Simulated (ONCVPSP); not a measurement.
## plutonium, ONCV: configuration errors across variants

| Item | Value |
| --- | --- |
| Element | plutonium (Pu) |
| Generator | ONCVPSP 4.0.1 |
| Type | optimised norm-conserving Vanderbilt (ONCV) |
| Functional | PBE |
| Relativity | scalar-relativistic |
| Frozen core | [Xe] 4f14 5d10 |
| Valence charge | 16 |
| Reference configuration | 5f6 6s2 6p6 6d1 7s1 |
| Partial waves | 6s+7s: rc 2.05 bohr, ncon 3, nbas 7, qcut 5.8 1/bohr, 2 projectors; 6p: rc 2.65 bohr, ncon 3, nbas 7, qcut 4 1/bohr, 1 projector; 6d: rc 4.00 bohr, ncon 4, nbas 8, qcut 4.8 1/bohr, 2 projectors, debl 1.8 Ha; 5f: rc 1.25 bohr, ncon 4, nbas 8, qcut 9.5 1/bohr, 2 projectors, debl 1.1 Ha |
| Local potential | polynomial inside 1.10 bohr (lpopt 5, dvloc0 6 Ha) |
| Core correction | Teter function, fcfact 2.5, rcfact 1.8 |

All-electron excitation energies from the reference (eV): (1) 5f6 6s2 6p6 6d0 7s2 -2.557; (2) 5f6 6s2 6p6 6d0 7s1 3.772; (3) 5f5 6s2 6p6 6d1 7s2 -0.729.

A true bound ghost makes a file unfit for plane-wave use even where its test errors are small: the radial tests pick states by their node count and pass the ghost by.

Errors AE − PS in meV (a dash: test not solved or not reliable):

```tsv
change	(1)	(2)	(3)	bound ghosts	GHOST(+) flags above zero
base	-2.4	-12	-48	s, p	d
core correction Teter function, fcfact 1.6, rcfact 1.8	-1.4	-9.9	-43	s, p	d
core correction Teter function, fcfact 2.1, rcfact 1.8	-2.0	-11	-46	s, p	d
core correction Teter function, fcfact 2.7, rcfact 1.8	-2.6	-12	-49	s, p	d
core correction Teter function, fcfact 3.5, rcfact 1.8	-3.3	-14	-53	s, p	d
core correction Teter function, fcfact 4.6, rcfact 1.8	-4.1	-16	-57	s, p	d
core correction Teter function, fcfact 5.5, rcfact 1.8	-4.7	-18	-59	s, p	d
core correction Teter function, fcfact 6, rcfact 1.8	-5.0	-18	-60	s, p	d
core correction Teter function, fcfact 6.9, rcfact 1.8	-5.4	-20	-62	s, p	d
```

**Question.** Give the same row for: core correction Teter function, fcfact 7.4, rcfact 1.8.

**Answer.** -5.7, -21, -63; bound ghosts: s, p; GHOST(+) flags above zero: d.

Cost: 9 timed runs behind this took 7.6 to 8.2 s of wall time each (median 7.8 s), on one thread (processor not recorded).
